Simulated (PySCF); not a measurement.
Run record for `CC[BH2-][NH3+]`: BHandHLYP/IGLO-II, grid level 1, TDA, 3 singlets.

Method: TDA BHandHLYP/IGLO-II, vertical, gas phase, core orbitals frozen in the response (PySCF 2.14.0, density-fitted response routines). Geometry: GFN2-xTB. A driver script takes a list of jobs; this job's settings line and coordinates (Å) are shown.

Command:
```bash
OMP_NUM_THREADS=1 python probes_run.py task.json out
```

Input:
```
{"job": {"kind": "uv", "xc": "BHandHLYP", "basis": "IGLO-II", "nstates": 3, "ntriplets": 2, "tda": true, "grid": 1}, "charge": 0, "multiplicity": 1}
C     -1.590519     0.181113    -0.087481
C     -0.652096    -0.669777     0.771980
B      0.761879     0.040156     1.151951
N      1.527679     0.299172    -0.291448
H     -1.750867     1.152132     0.377007
H     -2.562221    -0.298446    -0.208789
H     -1.186064     0.344653    -1.088839
H     -0.492868    -1.625427     0.259433
H     -1.180428    -0.914851     1.695344
H      1.487547    -0.674386     1.772675
H      0.637409     1.120486     1.640303
H      1.634026    -0.593578    -0.759689
H      0.934153     0.910371    -0.840631
H      2.431693     0.727910    -0.133958
```

Q: What does the run print?

A: 
```
final grid: 45384 points
cycle   1  E = -161.7314455242  dE =  2.214e-01  |g| = 4.090e-01  |ddm| = 2.371e+00
cycle   2  E = -161.7613293211  dE = -2.988e-02  |g| = 2.893e-01  |ddm| = 7.017e-01
cycle   3  E = -161.7840668095  dE = -2.274e-02  |g| = 4.646e-02  |ddm| = 2.725e-01
cycle   4  E = -161.7845771556  dE = -5.103e-04  |g| = 1.397e-02  |ddm| = 4.151e-02
cycle   5  E = -161.7846274514  dE = -5.030e-05  |g| = 2.292e-03  |ddm| = 1.197e-02
cycle   6  E = -161.7846288806  dE = -1.429e-06  |g| = 4.981e-04  |ddm| = 2.496e-03
cycle   7  E = -161.7846289511  dE = -7.052e-08  |g| = 8.647e-05  |ddm| = 6.483e-04
cycle   8  E = -161.7846289536  dE = -2.499e-09  |g| = 3.273e-05  |ddm| = 1.227e-04
cycle   9  E = -161.7846289538  dE = -2.327e-10  |g| = 1.316e-05  |ddm| = 3.138e-05
converged SCF energy = -161.7846289538

Static polarisability (au): isotropic 49.169, principal 46.800 47.607 53.100

Singlet excitations
state   eV       nm        f      main configurations
  1   7.1113    174.3   0.00845   H->L 0.98
  2   7.3757    168.1   0.00495   H-1->L 0.97
  3   8.5452    145.1   0.02566   H->L+1 0.55, H-2->L 0.28

Triplet excitations (Tamm-Dancoff, eV): 6.9853 7.2181
```

H and L stand for HOMO and LUMO; the number after each pair is its weight.

Q: How does the lowest singlet excitation compare with the HOMO–LUMO gap?

A: HOMO -8.57 eV and LUMO 0.96 eV give a gap of 9.53 eV; S1 at 7.11 eV lies 2.42 eV below it.

Q: Give S1 in cm⁻¹ and kJ/mol.

A: 7.1113 eV × 8065.54 = 57357 cm⁻¹; × 96.485 = 686.1 kJ/mol.

In short: SCF converged in 9 cycles with 148 basis and 532 fitting functions; HOMO -8.57 eV, LUMO 0.96 eV; lowest singlet 7.11 eV; lowest triplet 6.99 eV (Tamm–Dancoff); mean polarisability 49.2 au.

Q: Estimate the wall time. Hardware: one thread of an Arm Neoverse V2, shared host with 96 logical CPUs at a one-minute load of 28. And the peak memory of the process?

A: About 5.8 s, with 0.75 GiB resident at the peak, the Python interpreter and its libraries included.

Shape of the structure used: `[CH3:1][CH2:2][BH2-:3][NH3+:4]`: C1–C2–B3–N4 -62°.

One conformer stands for the species.
